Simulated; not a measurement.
These are the eigenvalues of the occupied orbitals of an atom or ion with whole-number occupations (eV). Calculated with a radial shooting solver on a logarithmic mesh with Libxc functionals: scalar-relativistic Kohn-Sham, r2SCAN, spin-unpolarised, spherical densities, finite nucleus; meta-GGA in the generalised Kohn-Sham scheme; Fermi nuclear charge, rms radius of each element as measured or else 0.836 A^(1/3) + 0.57 fm.

orbital  eigenvalue
1s        -110039.9
2s        -20444.19
2p        -17117.14
3s        -5140.556
3p        -4208.018
3d        -3367.210
4s        -1303.120
4p        -997.0531
4d        -677.2404
4f        -335.3830
5s        -290.2899
5p        -197.2995
5d         -95.8915
6s         -51.5687
6p         -29.1665
7s          -9.5523
5f          -7.8680

Which element is it, and in what charge state? The configuration may be excited.

Answer. Z = 90, thorium, charge +1: Th+ in [Rn] 5f1 7s2. The list shows which subshells hold electrons but not how many an open one holds; the 1s level, -4043.9 hartree, gives Z - s = 89.9 by -(Z - s)^2/2, which with screening and relativity narrows Z to a few neighbours, and the depths of the outer levels then fix element, charge and occupations together.

Run time: the run behind this needed 0.16 s of wall time on one thread (processor not recorded).
